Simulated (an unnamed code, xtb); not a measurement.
One start, two levels: F5OSi2 (intended: SMILES F[Si](F)O[Si](F)(F)F), torsions set: F1-Si2-O4-Si5 = 60 deg, Si2-O4-Si5-F6 = 120 deg.

```xyz
8

F      1.1682     1.8527    -1.3824
Si     0.0373     0.7780    -1.7161
F     -1.2921     1.6347    -1.5154
O      0.0969    -0.3895    -0.6102
Si     0.0036    -0.8561     0.9088
F     -1.1320    -1.9093     1.1774
F     -0.2634     0.3895     1.8316
F      1.3812    -1.4999     1.3061
```
Charge 0, spin multiplicity 2.

With GFN2-xTB (xtb 6.7.1) the first stationary point (very flat minimum (lowest mode 7i cm⁻¹; its symmetry is not resolved)) lies 1.75 kJ/mol below the start; the intended bonds are there; point group C1.

Q: What does PBE0/def2-TZVP, unrestricted as run in the unnamed code give from the same start?

A: The same connectivity: the first stationary point (very flat minimum (lowest mode 4i cm⁻¹; its symmetry is not resolved)) lies 7.72 kJ/mol below the start; the intended bonds are there; point group C1.
Bonds (Å): F1–Si2 1.583, Si2–F3 1.583, Si2–O4 1.621, O4–Si5 1.598, Si5–F6 1.567, Si5–F7 1.564, Si5–F8 1.567; angles (°): F1–Si2–F3 107.5, F1–Si2–O4 108.0, F3–Si2–O4 107.9, Si2–O4–Si5 157.5, O4–Si5–F6 110.6, O4–Si5–F7 109.7, O4–Si5–F8 110.7, F6–Si5–F7 108.8, F6–Si5–F8 108.3, F7–Si5–F8 108.8. GFN2-xTB: This xTB method has no spin polarisation; the multiplicity only sets the occupations.
PBE0: <S²> = 0.75. Bonds are judged by distance (1.2 times the sum of covalent radii, 1.32 for bridging hydrogen, 1.5 where pieces are held stiffly; atoms across a flat four-ring of two O, N, S or halogen bridges, and doubly bridged s-block atoms, are not joined).
